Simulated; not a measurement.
**Molecular dynamics of Cl₃Ge₂H₅S**

Input:

```yaml
crystal:
  periodic: [false, false, false]
  atoms:
    - { symbol: Ge, position_ang: [0.445708, 0.293585, 0.076849] }
    - { symbol: Ge, position_ang: [-0.236082, 0.099201, 2.878849] }
    - { symbol: H, position_ang: [-1.688342, -0.318519, 2.556072] }
    - { symbol: H, position_ang: [0.600069, -1.083628, 3.42415] }
    - { symbol: H, position_ang: [-0.268378, 1.243076, 3.942508] }
    - { symbol: Cl, position_ang: [1.796224, 0.021724, -1.638127] }
    - { symbol: Cl, position_ang: [-1.325895, 1.38674, -0.537785] }
    - { symbol: Cl, position_ang: [-0.095343, -1.863068, 0.254923] }
    - { symbol: S, position_ang: [1.733295, 2.313867, 0.870222] }
    - { symbol: H, position_ang: [2.836303, 1.562939, 1.158045] }
    - { symbol: H, position_ang: [0.806443, 1.224785, 1.828492] }
basis:
  gaussian: { orbitals: def2-SVP }
hamiltonian:
  xc: pbe
md:
  timestep: 0.5
  n_steps: 200
  ensemble: nve
  temperature: 100.0
  initial_velocities: maxwell_boltzmann
  seed: 10014
```

Launched with:

```bash
$ dft run input.yaml --threads 4 --pin off --max-ram 5120MiB --backend cpu --events-out ev --progress --plain --runs-dir out
```

It starts at the highest image of a converged band. Of that band: Neighbouring images differ by up to 1.6 eV, so the band resolves the path poorly. A vibrational analysis at the climbing image gives one clearly imaginary mode, 1032i cm⁻¹, and a faint second one (17i cm⁻¹) that may be numerical noise or a soft torsion: probably a first-order saddle point.

Output, in part (one step line in 3, the closing report, with atoms numbered from 0):

```
md step     0: t =     0.00 fs  T =   100.0 K  F+E_penalty+E_count = -161456.05678276 eV  E_kin = 0.116334 eV  conserved = -161455.94044876 eV  (28 SCF iters)
md step     3: t =     1.50 fs  T =    93.9 K  F+E_penalty+E_count = -161456.04960888 eV  E_kin = 0.109224 eV  conserved = -161455.94038441 eV  (30 SCF iters)
md step     6: t =     3.00 fs  T =    81.8 K  F+E_penalty+E_count = -161456.03546751 eV  E_kin = 0.095179 eV  conserved = -161455.94028833 eV  (25 SCF iters)
md step     9: t =     4.50 fs  T =    74.5 K  F+E_penalty+E_count = -161456.02690988 eV  E_kin = 0.086649 eV  conserved = -161455.94026093 eV  (25 SCF iters)
md step    12: t =     6.00 fs  T =    75.3 K  F+E_penalty+E_count = -161456.02791337 eV  E_kin = 0.087598 eV  conserved = -161455.94031494 eV  (25 SCF iters)
md step    15: t =     7.50 fs  T =    78.1 K  F+E_penalty+E_count = -161456.03129730 eV  E_kin = 0.090903 eV  conserved = -161455.94039407 eV  (29 SCF iters)
md step    18: t =     9.00 fs  T =    74.3 K  F+E_penalty+E_count = -161456.02682140 eV  E_kin = 0.086410 eV  conserved = -161455.94041148 eV  (29 SCF iters)
md step    21: t =    10.50 fs  T =    62.3 K  F+E_penalty+E_count = -161456.01279146 eV  E_kin = 0.072463 eV  conserved = -161455.94032866 eV  (24 SCF iters)
md step    24: t =    12.00 fs  T =    51.6 K  F+E_penalty+E_count = -161456.00026163 eV  E_kin = 0.060030 eV  conserved = -161455.94023203 eV  (26 SCF iters)
md step    27: t =    13.50 fs  T =    52.8 K  F+E_penalty+E_count = -161456.00163805 eV  E_kin = 0.061395 eV  conserved = -161455.94024273 eV  (26 SCF iters)
md step    30: t =    15.00 fs  T =    64.9 K  F+E_penalty+E_count = -161456.01580874 eV  E_kin = 0.075481 eV  conserved = -161455.94032734 eV  (28 SCF iters)
md step    33: t =    16.50 fs  T =    79.0 K  F+E_penalty+E_count = -161456.03228029 eV  E_kin = 0.091933 eV  conserved = -161455.94034771 eV  (28 SCF iters)
md step    36: t =    18.00 fs  T =    93.0 K  F+E_penalty+E_count = -161456.04840467 eV  E_kin = 0.108142 eV  conserved = -161455.94026278 eV  (28 SCF iters)
md step    39: t =    19.50 fs  T =   116.3 K  F+E_penalty+E_count = -161456.07542649 eV  E_kin = 0.135258 eV  conserved = -161455.94016890 eV  (27 SCF iters)
md step    42: t =    21.00 fs  T =   159.9 K  F+E_penalty+E_count = -161456.12630299 eV  E_kin = 0.186040 eV  conserved = -161455.94026265 eV  (29 SCF iters)
md step    45: t =    22.50 fs  T =   214.9 K  F+E_penalty+E_count = -161456.19078555 eV  E_kin = 0.250058 eV  conserved = -161455.94072710 eV  (27 SCF iters)
md step    48: t =    24.00 fs  T =   241.1 K  F+E_penalty+E_count = -161456.22146076 eV  E_kin = 0.280464 eV  conserved = -161455.94099675 eV  (27 SCF iters)
md step    51: t =    25.50 fs  T =   236.8 K  F+E_penalty+E_count = -161456.21546737 eV  E_kin = 0.275524 eV  conserved = -161455.93994294 eV  (27 SCF iters)
md step    54: t =    27.00 fs  T =   306.5 K  F+E_penalty+E_count = -161456.29666866 eV  E_kin = 0.356587 eV  conserved = -161455.94008142 eV  (27 SCF iters)
md step    57: t =    28.50 fs  T =   434.0 K  F+E_penalty+E_count = -161456.44631616 eV  E_kin = 0.504943 eV  conserved = -161455.94137286 eV  (28 SCF iters)
md step    60: t =    30.00 fs  T =   495.0 K  F+E_penalty+E_count = -161456.51701283 eV  E_kin = 0.575911 eV  conserved = -161455.94110207 eV  (28 SCF iters)
md step    63: t =    31.50 fs  T =   503.2 K  F+E_penalty+E_count = -161456.52582119 eV  E_kin = 0.585400 eV  conserved = -161455.94042149 eV  (27 SCF iters)
md step    66: t =    33.00 fs  T =   533.8 K  F+E_penalty+E_count = -161456.56109910 eV  E_kin = 0.620961 eV  conserved = -161455.94013837 eV  (27 SCF iters)
md step    69: t =    34.50 fs  T =   623.4 K  F+E_penalty+E_count = -161456.66553890 eV  E_kin = 0.725211 eV  conserved = -161455.94032813 eV  (27 SCF iters)
md step    72: t =    36.00 fs  T =   749.9 K  F+E_penalty+E_count = -161456.81336174 eV  E_kin = 0.872374 eV  conserved = -161455.94098798 eV  (26 SCF iters)
md step    75: t =    37.50 fs  T =   838.8 K  F+E_penalty+E_count = -161456.91720928 eV  E_kin = 0.975754 eV  conserved = -161455.94145576 eV  (27 SCF iters)
md step    78: t =    39.00 fs  T =   847.3 K  F+E_penalty+E_count = -161456.92611182 eV  E_kin = 0.985707 eV  conserved = -161455.94040466 eV  (26 SCF iters)
md step    81: t =    40.50 fs  T =   869.9 K  F+E_penalty+E_count = -161456.95193928 eV  E_kin = 1.011955 eV  conserved = -161455.93998404 eV  (26 SCF iters)
md step    84: t =    42.00 fs  T =   938.5 K  F+E_penalty+E_count = -161457.03303060 eV  E_kin = 1.091770 eV  conserved = -161455.94126092 eV  (27 SCF iters)
md step    87: t =    43.50 fs  T =   942.9 K  F+E_penalty+E_count = -161457.03809011 eV  E_kin = 1.096968 eV  conserved = -161455.94112260 eV  (28 SCF iters)
md step    90: t =    45.00 fs  T =   891.5 K  F+E_penalty+E_count = -161456.97739839 eV  E_kin = 1.037133 eV  conserved = -161455.94026568 eV  (27 SCF iters)
md step    93: t =    46.50 fs  T =   877.4 K  F+E_penalty+E_count = -161456.96060774 eV  E_kin = 1.020679 eV  conserved = -161455.93992836 eV  (26 SCF iters)
md step    96: t =    48.00 fs  T =   940.9 K  F+E_penalty+E_count = -161457.03493607 eV  E_kin = 1.094585 eV  conserved = -161455.94035132 eV  (26 SCF iters)
md step    99: t =    49.50 fs  T =  1032.4 K  F+E_penalty+E_count = -161457.14223728 eV  E_kin = 1.200983 eV  conserved = -161455.94125434 eV  (26 SCF iters)
md step   102: t =    51.00 fs  T =  1053.6 K  F+E_penalty+E_count = -161457.16715037 eV  E_kin = 1.225679 eV  conserved = -161455.94147143 eV  (26 SCF iters)
md step   105: t =    52.50 fs  T =   996.4 K  F+E_penalty+E_count = -161457.09909839 eV  E_kin = 1.159126 eV  conserved = -161455.93997272 eV  (26 SCF iters)
md step   108: t =    54.00 fs  T =  1003.0 K  F+E_penalty+E_count = -161457.10684568 eV  E_kin = 1.166825 eV  conserved = -161455.94002072 eV  (26 SCF iters)
md step   111: t =    55.50 fs  T =  1073.1 K  F+E_penalty+E_count = -161457.18962960 eV  E_kin = 1.248371 eV  conserved = -161455.94125906 eV  (26 SCF iters)
md step   114: t =    57.00 fs  T =  1086.1 K  F+E_penalty+E_count = -161457.20452068 eV  E_kin = 1.263557 eV  conserved = -161455.94096387 eV  (25 SCF iters)
md step   117: t =    58.50 fs  T =  1056.7 K  F+E_penalty+E_count = -161457.16957844 eV  E_kin = 1.229269 eV  conserved = -161455.94030962 eV  (25 SCF iters)
md step   120: t =    60.00 fs  T =  1056.5 K  F+E_penalty+E_count = -161457.16910419 eV  E_kin = 1.229053 eV  conserved = -161455.94005110 eV  (26 SCF iters)
md step   123: t =    61.50 fs  T =  1116.4 K  F+E_penalty+E_count = -161457.23917434 eV  E_kin = 1.298810 eV  conserved = -161455.94036409 eV  (26 SCF iters)
md step   126: t =    63.00 fs  T =  1198.2 K  F+E_penalty+E_count = -161457.33516880 eV  E_kin = 1.393956 eV  conserved = -161455.94121251 eV  (25 SCF iters)
md step   129: t =    64.50 fs  T =  1218.8 K  F+E_penalty+E_count = -161457.35906498 eV  E_kin = 1.417913 eV  conserved = -161455.94115226 eV  (25 SCF iters)
md step   132: t =    66.00 fs  T =  1202.4 K  F+E_penalty+E_count = -161457.33864636 eV  E_kin = 1.398820 eV  conserved = -161455.93982647 eV  (25 SCF iters)
md step   135: t =    67.50 fs  T =  1266.4 K  F+E_penalty+E_count = -161457.41396552 eV  E_kin = 1.473253 eV  conserved = -161455.94071286 eV  (25 SCF iters)
md step   138: t =    69.00 fs  T =  1334.8 K  F+E_penalty+E_count = -161457.49424655 eV  E_kin = 1.552864 eV  conserved = -161455.94138247 eV  (25 SCF iters)
md step   141: t =    70.50 fs  T =  1329.4 K  F+E_penalty+E_count = -161457.48717936 eV  E_kin = 1.546575 eV  conserved = -161455.94060432 eV  (25 SCF iters)
md step   144: t =    72.00 fs  T =  1318.5 K  F+E_penalty+E_count = -161457.47389142 eV  E_kin = 1.533848 eV  conserved = -161455.94004325 eV  (25 SCF iters)
md step   147: t =    73.50 fs  T =  1365.0 K  F+E_penalty+E_count = -161457.52811472 eV  E_kin = 1.587916 eV  conserved = -161455.94019885 eV  (27 SCF iters)
md step   150: t =    75.00 fs  T =  1450.7 K  F+E_penalty+E_count = -161457.62860250 eV  E_kin = 1.687633 eV  conserved = -161455.94096952 eV  (25 SCF iters)
md step   153: t =    76.50 fs  T =  1490.9 K  F+E_penalty+E_count = -161457.67604148 eV  E_kin = 1.734481 eV  conserved = -161455.94156041 eV  (25 SCF iters)
md step   156: t =    78.00 fs  T =  1441.8 K  F+E_penalty+E_count = -161457.61771050 eV  E_kin = 1.677309 eV  conserved = -161455.94040162 eV  (25 SCF iters)
md step   159: t =    79.50 fs  T =  1427.6 K  F+E_penalty+E_count = -161457.60055319 eV  E_kin = 1.660765 eV  conserved = -161455.93978845 eV  (25 SCF iters)
md step   162: t =    81.00 fs  T =  1501.1 K  F+E_penalty+E_count = -161457.68763125 eV  E_kin = 1.746240 eV  conserved = -161455.94139107 eV  (25 SCF iters)
md step   165: t =    82.50 fs  T =  1511.5 K  F+E_penalty+E_count = -161457.69979238 eV  E_kin = 1.758405 eV  conserved = -161455.94138735 eV  (25 SCF iters)
md step   168: t =    84.00 fs  T =  1437.9 K  F+E_penalty+E_count = -161457.61320917 eV  E_kin = 1.672792 eV  conserved = -161455.94041697 eV  (26 SCF iters)
md step   171: t =    85.50 fs  T =  1379.5 K  F+E_penalty+E_count = -161457.54471895 eV  E_kin = 1.604811 eV  conserved = -161455.93990789 eV  (25 SCF iters)
md step   174: t =    87.00 fs  T =  1395.4 K  F+E_penalty+E_count = -161457.56355469 eV  E_kin = 1.623346 eV  conserved = -161455.94020903 eV  (26 SCF iters)
md step   177: t =    88.50 fs  T =  1450.0 K  F+E_penalty+E_count = -161457.62804879 eV  E_kin = 1.686874 eV  conserved = -161455.94117444 eV  (29 SCF iters)
md step   180: t =    90.00 fs  T =  1443.0 K  F+E_penalty+E_count = -161457.62018825 eV  E_kin = 1.678731 eV  conserved = -161455.94145739 eV  (25 SCF iters)
md step   183: t =    91.50 fs  T =  1365.3 K  F+E_penalty+E_count = -161457.52829388 eV  E_kin = 1.588310 eV  conserved = -161455.93998397 eV  (25 SCF iters)
md step   186: t =    93.00 fs  T =  1357.0 K  F+E_penalty+E_count = -161457.51884515 eV  E_kin = 1.578601 eV  conserved = -161455.94024397 eV  (26 SCF iters)
md step   189: t =    94.50 fs  T =  1399.6 K  F+E_penalty+E_count = -161457.56952181 eV  E_kin = 1.628211 eV  conserved = -161455.94131074 eV  (25 SCF iters)
md step   192: t =    96.00 fs  T =  1382.3 K  F+E_penalty+E_count = -161457.54893596 eV  E_kin = 1.608034 eV  conserved = -161455.94090179 eV  (25 SCF iters)
md step   195: t =    97.50 fs  T =  1330.4 K  F+E_penalty+E_count = -161457.48802912 eV  E_kin = 1.547762 eV  conserved = -161455.94026754 eV  (25 SCF iters)
md step   198: t =    99.00 fs  T =  1313.3 K  F+E_penalty+E_count = -161457.46782453 eV  E_kin = 1.527761 eV  conserved = -161455.94006370 eV  (25 SCF iters)
md step   200: t =   100.00 fs  T =  1335.1 K  F+E_penalty+E_count = -161457.49343792 eV  E_kin = 1.553154 eV  conserved = -161455.94028417 eV  (28 SCF iters)
Total energy: -161457.49348109 eV, -5933.4534456105 hartree
Atom 0 at     0.076150    -0.069768     0.295026 Å, force    -0.038235    -0.632480    -1.314772 eV/Å
Atom 1 at    -0.063611     0.138613     2.585234 Å, force    -0.744488    -0.302226     2.192995 eV/Å
Atom 2 at    -1.522741    -0.467797     2.607553 Å, force     0.226372     0.159052     0.095490 eV/Å
Atom 3 at     0.806227    -0.990414     3.206987 Å, force     0.111516     0.186929    -0.042169 eV/Å
Atom 4 at    -0.124238     1.399406     3.539825 Å, force     0.251926    -0.247246    -0.719473 eV/Å
Atom 5 at     1.713659     0.345582    -0.992089 Å, force     1.220535    -0.127461    -0.335292 eV/Å
Atom 6 at    -1.261775     1.294912    -0.676942 Å, force    -0.952188     0.177483    -0.063475 eV/Å
Atom 7 at    -0.339163    -2.249328    -0.033119 Å, force    -0.025118     0.783709     0.116703 eV/Å
Atom 8 at     2.369517     3.089717     0.831856 Å, force     0.373229     0.946241     0.910582 eV/Å
Atom 9 at     3.670153     2.642615     0.726818 Å, force    -0.370266     0.281728     0.209176 eV/Å
Atom 10 at     2.645622     4.133673     1.787606 Å, force    -0.053282    -1.225729    -1.049767 eV/Å
Dipole moment:     0.341233     0.314768     0.627690 e Å
```

All steps were run. The conserved energy stayed within 0.11 meV per atom of its start (net change 0.015 meV per atom), so the integration is sound. The kinetic energy rose, since the run started high on the potential surface and went downhill. It ends in pieces (Cl3Ge2H3 + H2S), so much of that is their flight and rotation, not heat. A run of 0.1 ps of so small a system gives no equilibrium averages. The orbitals stay closed-shell, which can raise the energy where a bond breaks towards radicals; this wasn't checked here.

Between its relaxed ends the band would form Ge1–S9, Ge2–H11 and break Ge1–Ge2, S9–H11. These pairs go: Ge1–S9 2.52 → 3.94 Å, Ge2–H11 1.86 → 4.89 Å, Ge1–Ge2 2.89 → 2.30 Å, S9–H11 1.72 → 1.44 Å. In the last frame they stand as before the step (other bonds may differ from the relaxed reactants and products). It ends as Cl3Ge2H3 + H2S. Pairs count as bonded within 1.25 times the sum of covalent radii (0.12 Å more for H–H).

Last frame:

```xyz
11
Properties=species:S:1:pos:R:3
Ge 0.076 -0.070 0.295
Ge -0.064 0.139 2.585
H -1.523 -0.468 2.608
H 0.806 -0.990 3.207
H -0.124 1.399 3.540
Cl 1.714 0.346 -0.992
Cl -1.262 1.295 -0.677
Cl -0.339 -2.249 -0.033
S 2.369 3.090 0.832
H 3.670 2.643 0.727
H 2.646 4.134 1.788
```

Time of the run: 6.6 min on 4 threads of Intel(R) Xeon(R) Platinum 8259CL CPU @ 2.50GHz (Skylake/Cascade Lake), with other jobs on the host, peak memory 0.33 GiB.
